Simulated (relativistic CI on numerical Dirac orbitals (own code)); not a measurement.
**What each ingredient does to the levels of At48+**

Base calculation: Dirac-Coulomb-Breit CI, KLI orbitals optimised for each configuration, model QED (radiative potential, 1s self-energy scaled to tabulated hydrogen-like ionisation energies), unscaled Slater integrals.

CI space (outside the closed core [Ar] 3d10): 4s2 4p6 4d, 4s2 4p6 4f, 4s2 4p5 4d2, 4s2 4p5 4d 4f, 4s 4p6 4d2, 4s 4p6 4d 4f, 4s2 4p6 5s, 4s2 4p6 5p, 4p6 4d3, 4p5 4d4, 4p5 4d3 4f, 4s 4p6 4f2, 4s 4p5 4f3, 4p6 4f3. Double excitations out of closed p, d and f shells are left out; levels of such configurations are missing from the list, as are those of other unlisted configurations, and high levels can miss mixing partners.

Variants: (1) QED terms removed. Shifts of the energy above 4s2 4p6 4d 2D_3/2, in eV, for the lowest level and the first level of each name with at least 55 % of one term (blank where a level changes its place among those of its configuration and J or its character, or is not in the variant):

```
               Level     Base    Δ(1)
   4s2 4p6 4d 2D_3/2    0.000   0.000
   4s2 4p6 4d 2D_5/2   40.243  -0.094
 4s2 4p5 4d2 4D°_1/2  194.455  +0.449
 4s2 4p5 4d2 4G°_9/2  233.527  +0.363
4s2 4p5 4d2 2H°_11/2  239.048  +0.362
 4s2 4p5 4d2 2G°_9/2  249.098  +0.360
 4s2 4p5 4d2 2P°_1/2  272.035  +0.364
4s2 4p5 4d2 4G°_11/2  273.715  +0.271
  4s2 4p6 4f 2F°_5/2  295.602  +0.133
4s2 4p5 4d 4f 4G_5/2  459.666  +0.447
4s2 4p5 4d 4f 4D_1/2  471.923  +0.458
```

At this charge energies of transitions that change n are usually good to better than 1 %, and those within a shell (Δn = 0) to a few per cent.

Ionisation energy from the two ground configurations alone: base 2575.94 eV. The NIST ASD value (theoretical) is 2576 eV.

LS names give the leading component of a level, which can be under half, so a name can repeat, a term be missing and a line seem to break the LS rules.

Time and hardware: of two timed runs behind this, the shorter took 2.2 s of wall time and the longer 2.6 s, on one thread of Arm Neoverse N1. The hosts were shared with other jobs.
